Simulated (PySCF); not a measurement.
C₄H₆ClF, SMILES [C@H](F)(CC=C)Cl. Atoms are numbered in the order given.

```xyz
12

C      3.0377     0.0525     0.4220
C      1.9014    -0.5549     0.0724
C      0.7089     0.1428    -0.5208
C     -0.5314    -0.0243     0.3419
F     -0.8348    -1.3475     0.4713
Cl    -1.9411     0.8292    -0.3928
H      3.8758    -0.5056     0.8478
H      3.1763     1.1305     0.2874
H      1.7939    -1.6351     0.2223
H      0.9033     1.2182    -0.6486
H      0.4674    -0.2735    -1.5143
H     -0.4051     0.4009     1.3486
```

Coordinates come from a B3LYP-D3(BJ)/def2-SVP optimisation. The structure was generated by enumeration; whether it is a known compound was not checked. One conformer was computed; it need not be the lowest.

These are ωB97X/def2-TZVP (PySCF) values and carry that method's errors.

Atomic charges (e):

```json
[
 {"atom": "C1", "Mulliken": "-0.28", "IAO": "-0.31", "Löwdin": "-0.20", "meta-Löwdin": "-0.25"},
 {"atom": "C2", "Mulliken": "-0.16", "IAO": "-0.13", "Löwdin": "-0.20", "meta-Löwdin": "-0.10"},
 {"atom": "C3", "Mulliken": "-0.21", "IAO": "-0.27", "Löwdin": "-0.27", "meta-Löwdin": "-0.21"},
 {"atom": "C4", "Mulliken": "0.16", "IAO": "0.22", "Löwdin": "-0.58", "meta-Löwdin": "0.25"},
 {"atom": "F5", "Mulliken": "-0.19", "IAO": "-0.31", "Löwdin": "0.14", "meta-Löwdin": "-0.30"},
 {"atom": "Cl6", "Mulliken": "-0.12", "IAO": "-0.11", "Löwdin": "0.29", "meta-Löwdin": "-0.13"},
 {"atom": "H7", "Mulliken": "0.14", "IAO": "0.15", "Löwdin": "0.13", "meta-Löwdin": "0.12"},
 {"atom": "H8", "Mulliken": "0.13", "IAO": "0.14", "Löwdin": "0.12", "meta-Löwdin": "0.11"},
 {"atom": "H9", "Mulliken": "0.15", "IAO": "0.15", "Löwdin": "0.15", "meta-Löwdin": "0.12"},
 {"atom": "H10", "Mulliken": "0.13", "IAO": "0.15", "Löwdin": "0.15", "meta-Löwdin": "0.12"},
 {"atom": "H11", "Mulliken": "0.14", "IAO": "0.16", "Löwdin": "0.15", "meta-Löwdin": "0.13"},
 {"atom": "H12", "Mulliken": "0.12", "IAO": "0.16", "Löwdin": "0.13", "meta-Löwdin": "0.13"}
]
```

Computed Mayer and Wiberg (Löwdin basis) orders of the bonds:
```
bond    Mayer  Wiberg
------  -----  ------
C1–C2    1.93    2.19
C2–C3    0.96    1.21
C3–C4    0.98    1.23
C4–F5    1.05    1.71
C4–Cl6   1.12    1.59
C1–H7    0.97    0.89
C1–H8    0.97    0.89
C2–H9    0.95    0.83
C3–H10   0.97    0.83
C3–H11   0.96    0.83
C4–H12   0.97    0.87
```
